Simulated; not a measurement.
System: H₂Ge, lowest singlet found (which spin is the ground state isn't settled by this scan): insertion of Ge into H2 in C2v symmetry. Scanned: H-H distance and distance of Ge from the H-H midpoint.

Level of theory: unrestricted CAM-B3LYP/aug-cc-pVDZ.

Energy in eV above the lowest grid point; x is the H-H distance (Å), y the distance of Ge from the H-H midpoint (Å).

```
|-:-=*%@@@@|
|::-=+#@@@@|
|::--+#%%@@|
|:::-=+**#%|
|-::-----+*|
|---:::.:=+|
|*+=-:.  :=|
|@@@#+:  .-|
|@@@@@%-..:|
|xxxxx@@=.:|
|xxxxxx@@:-|
```
Scale: ten equal steps from 0.0 (start of ' ') to 5.8 (end of '@'), in the order ' .:-=+*#%@'; the grid is unevenly spaced: the columns are x = 0.70, 0.78, 0.90, 1.05, 1.25, 1.50, 1.80, 2.15, 3.02, 3.47 (left to right), the rows y = 0.45, 0.68, 0.91, 1.13, 1.36, 1.59, 1.81, 2.11, 2.57, 3.17, 3.93 (bottom to top).

Values above 6 eV are shown as the top step. Cells marked 'x', where Ge is closest to the H atoms, are left out.

Task: List the wells on the grid and the pass between the two lowest.

Result: Points that lie below all their neighbours on the grid (none is named beside a point without a result): x = 2.15, y = 1.13 (0.000 eV); x = 0.78, y = 2.11 (1.485 eV). The lowest path on the grid from the first to the second passes x = 1.05, y = 1.59 at 1.609 eV. The first well is closed-shell (⟨S²⟩ = 0). The pass (⟨S²⟩ = 0.33) and the second well (⟨S²⟩ = 0.99, about an equal mix of singlet and triplet) are broken-symmetry solutions, so their energies are not those of a pure singlet.
